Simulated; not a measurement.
F₆W, charge +1, doublet, at a GFN2-xTB geometry (such geometries of metal compounds can be far from the true shape) (the multiplicity is a formal guess) (core potentials on W); HF/def2-SVP.

A correct input:

The program was given this input:
Input:
```yaml
crystal:
  periodic: [false, false, false]
  atoms:
    - {symbol: W, position_ang: [0.00000000, 0.00000000, -0.00000000]}
    - {symbol: F, position_ang: [1.11726975, -0.45833355, -1.40254574]}
    - {symbol: F, position_ang: [-1.11726975, 0.45833355, 1.40254574]}
    - {symbol: F, position_ang: [-1.17487790, 0.78798681, -1.19341301]}
    - {symbol: F, position_ang: [-0.89267357, -1.61074611, -0.18473423]}
    - {symbol: F, position_ang: [0.89267357, 1.61074611, 0.18473423]}
    - {symbol: F, position_ang: [1.17487790, -0.78798681, 1.19341301]}
basis:
  gaussian:
    orbitals: def2-SVP
hamiltonian:
  xc: hf
total_charge: 1
magnetization: {spin_polarized: true, initial_magnetization: 1}
```

It converges to -662.15535 Eh.

Edit:
```diff
   atoms:
-    - {symbol: W, position_ang: [0.00000000, 0.00000000, -0.00000000]}
+    - {symbol: W, position: [0.00000000, 0.00000000, -0.00000000]}
```

Problem. What happens when this is run?

Solution. position was typed without its unit. The program stops before any SCF cycle: `Error: invalid value for 'crystal.atoms': an atom of a molecule in open space has symbol and position_ang alone`.

Edit:
```diff
 total_charge: 1
-magnetization: {spin_polarized: true, initial_magnetization: 1}
```

Problem. What happens when this is run?

Solution. The magnetization block was left out for an open shell. The run ends without an error, but with the result of another method (restricted open-shell): -662.15076 Eh against -662.15535 Eh for the correct input (2.88 kcal/mol). Signs: <S^2> 0.75 in place of 0.76.

Edit:
```diff
   xc: hf
-total_charge: 1
+total_charge: 2
 magnetization: {spin_polarized: true, initial_magnetization: 1}
```

Problem. What does the program do after this edit?

Solution. The charge was typed as 2. The program stops before any SCF cycle: `Error: a molecule whose nuclei and cores have a total charge of 68 cannot have a net charge of 2 together with 1 unpaired electrons`.
